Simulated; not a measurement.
Results of a calculation; reference values are marked as such.
All-electron atom: neutral iridium in [Xe] 4f14 5d7 6s1.5 7s0.5 (fractional occupations, a model configuration). Code: a radial shooting solver on a logarithmic mesh with Libxc functionals. Model: Dirac Kohn-Sham, PBE, spin-unpolarised, spherical densities, finite nucleus; open shells fill j = l - 1/2 first; Fermi nuclear charge, rms radius 5.4032 fm.

Normalised radial functions P(r) = r R(r) (large component), r in bohr:

r           5p3/2    6p3/2    7s1/2
0.00427    0.0180   0.0040   0.0142
0.006023   0.0325   0.0073   0.0157
0.008428   0.0562   0.0126   0.0158
0.01189    0.0946   0.0212   0.0130
0.01677    0.1497   0.0336   0.0062
0.02347    0.2145   0.0481  -0.0047
0.0331     0.2683   0.0601  -0.0175
0.04669    0.2574   0.0576  -0.0248
0.06534    0.1227   0.0273  -0.0166
0.09216   -0.1449  -0.0327   0.0099
0.13      -0.3742  -0.0838   0.0342
0.1834    -0.2604  -0.0573   0.0203
0.2566     0.2299   0.0532  -0.0292
0.362      0.5753   0.1271  -0.0481
0.5106     0.1701   0.0273   0.0127
0.7145    -0.6547  -0.1557   0.0766
1.008     -1.0842  -0.1987   0.0423
1.422     -0.8214  -0.0038  -0.0731
1.989     -0.3602   0.2817  -0.1459
2.806     -0.0865   0.4822  -0.0948
3.958     -0.0100   0.4944   0.0682
5.583     -0.0004   0.3575   0.2495
7.813     0.0000   0.1960   0.3609
11.02     0.0000   0.0728   0.3157
15.55     0.0000   0.0138   0.1464
21.75     0.0000   0.0012   0.0346
30.69      0.0000   0.0000   0.0032

5p3/2: eigenvalue -53.186 eV, 3 radial nodes at r = 0.0776, 0.223, 0.549 bohr, <r> = 1.17 bohr, 90 % of the charge inside 1.70 bohr. 6p3/2 (empty): eigenvalue -2.440 eV, 4 radial nodes at r = 0.0775, 0.222, 0.537, 1.43 bohr, <r> = 4.46 bohr, 90 % of the charge inside 7.04 bohr. 7s1/2: eigenvalue -1.033 eV, 6 radial nodes at r = 0.0206, 0.0824, 0.213, 0.484, 1.16, 3.49 bohr, <r> = 9.58 bohr, 90 % of the charge inside 13.8 bohr.

Time and hardware: the calculation behind this took 0.22 s of wall time on one thread (processor not recorded).
